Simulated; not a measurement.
The numbers below are computed, except where a source is named.
Q: All-electron atom: Db+ in [Rn] 5f14 6d2 7s2. Level of theory: Dirac Kohn-Sham, Slater X-alpha with alpha = 1.004, spin-unpolarised, spherical densities, finite nucleus; open shells fill j = l - 1/2 first; Fermi nuclear charge, rms radius 5.96 fm (estimated from 0.836 A^(1/3) + 0.57 fm) (a radial shooting solver on a logarithmic mesh with Libxc functionals).

Spin-orbit splittings of the eigenvalues, e(l+1/2) - e(l-1/2), with zeta = 2 splitting/(2l+1) and mean radii in bohr:

| shell | occ. | splitting (eV) | zeta (eV) | <r> j=l-1/2 | <r> j=l+1/2 |
|---|---|---|---|---|---|
| 2p | 6 | 7640 | 5093 | 0.03579 | 0.04796 |
| 3p | 6 | ? | ? | 0.1106 | 0.1323 |
| 3d | 10 | 337.1 | 134.9 | 0.1131 | 0.1192 |
| 4p | 6 | 508.7 | 339.1 | 0.2516 | 0.2919 |
| 4d | 10 | 87.89 | 35.16 | 0.2839 | 0.2951 |
| 4f | 14 | 25.33 | 7.237 | 0.2753 | 0.2805 |
| 5p | 6 | 138.4 | 92.26 | 0.5238 | 0.6067 |
| 5d | 10 | 20.34 | 8.137 | 0.6520 | 0.6789 |
| 5f | 14 | 3.599 | 1.028 | 0.8575 | 0.8811 |
| 6p | 6 | 24.22 | 16.14 | 1.194 | 1.446 |
| 6d | 2 | 1.627 | 0.6509 | 2.046 | 2.182 |

Estimate the 3p splitting.

A: 1825 eV (zeta = 1216 eV).

Run time: the calculation behind this took 0.25 s (wall time) on one thread (processor not recorded).
